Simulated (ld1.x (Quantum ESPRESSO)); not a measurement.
## polonium: variants of one TM potential

Base potential:

| Item | Value |
| --- | --- |
| Element | Po (Z = 84) |
| Generator | ld1.x (Quantum ESPRESSO) 7.5 |
| Type | norm-conserving Troullier–Martins (Kleinman–Bylander form) |
| Functional | PBE |
| Relativity | scalar-relativistic |
| Frozen core | [Xe] 4f14 |
| Valence charge | 16 |
| Reference configuration | 5d10 6s2 6p4 |
| Partial waves | 6p (bound): rc 1.75 bohr; 5d (bound): rc 1.20 bohr; 6s (bound): rc 1.85 bohr |
| Local potential | the s channel |
| Core correction | none |

All-electron outer shells of the reference configuration (PBE, scalar-relativistic, ld1.x):

| shell | level (eV) | outermost node (bohr) | outermost maximum (bohr) |
| --- | --- | --- | --- |
| 5s | -171.91 | 0.43 | 0.76 |
| 5p | -106.19 | 0.47 | 0.83 |
| 5d | -33.23 | 0.50 | 0.99 |
| 6s | -16.91 | 0.96 | 1.79 |
| 6p | -5.62 | 1.11 | 2.30 |

Cutoffs, loose and tight: the cutoffs (Ry, on a coarse ladder) from which the occupation-weighted sum of valence levels, in a spherical-Bessel basis at the reference potential, stays within 10 and 1 mRy of its value at 400 Ry. They do not see the model core or the augmentation charge, which bear on the density cutoff. Test errors are all-electron minus pseudo excitation energies from the reference, over the configurations 5d10 6s2 6p3; 5d10 6s2 6p2; 5d10 6s2 6p1; 5d10 6s1 6p4; 5d10 6s1 6p5; 5d9 6s2 6p5; 5d10 6s2 6p0. A dash means not determined; rows that change the core or the reference have their own tests.

A true bound ghost makes a file unfit for plane-wave use even where its test errors are small: the radial tests pick states by their node count and pass the ghost by.

Cutoffs are not given where the Bessel-basis levels miss the radial ones by over 6 mRy, ghosts where they miss by over 20 mRy; a channel whose overlap is not positive is not tested.

| change | outcome | cutoff, loose | cutoff, tight | bound ghosts | largest test error (meV) |
| --- | --- | --- | --- | --- | --- |
| base | generated | 100 Ry | 140 Ry | none | -140 |
| wave 6s (bound): rc 1.85 bohr becomes 6s (bound): rc 1.20 bohr | generated, misses its reference levels by 0.77 eV | – | – | p, s (extra level of the local part) | +474 |
| wave 6s (bound): rc 1.85 bohr becomes 6s (bound): rc 1.38 bohr | generated | 110 Ry | 200 Ry | p | +94 |
| wave 6s (bound): rc 1.85 bohr becomes 6s (bound): rc 1.58 bohr | generated | 100 Ry | 140 Ry | none | -117 |
| wave 6s (bound): rc 1.85 bohr becomes 6s (bound): rc 1.84 bohr | generated | 100 Ry | 140 Ry | none | -140 |
| wave 6s (bound): rc 1.85 bohr becomes 6s (bound): rc 2.04 bohr | generated | 100 Ry | 140 Ry | none | -134 |
| wave 6s (bound): rc 1.85 bohr becomes 6s (bound): rc 2.16 bohr | generated | 100 Ry | 140 Ry | none | -126 |
| wave 6s (bound): rc 1.85 bohr becomes 6s (bound): rc 2.42 bohr | generated | 100 Ry | 140 Ry | none | -91 |
| wave 6s (bound): rc 1.85 bohr becomes 6s (bound): rc 2.58 bohr | generated | 100 Ry | 140 Ry | none | +74 |
| wave 6s (bound): rc 1.85 bohr becomes 6s (bound): rc 2.72 bohr | generated | 100 Ry | 140 Ry | none | +107 |

Reading the sweep of the s radius (base included, trends over the rows without a ghost): The loose cutoff stays near 100 Ry. The median size of the test errors (rows with all tests solved) rises from 3.1 meV at 1.58 to 27.7 meV at 2.72 bohr, with one reversal. More of the atom is replaced by a form fitted at one configuration, so other configurations suffer as the radius grows. Bound ghosts are found at 1.2, 1.38 bohr.

Timing: 10 timed runs behind this needed 2.8 to 4.3 s of wall time each (median 2.9 s), on one thread (processor not recorded).
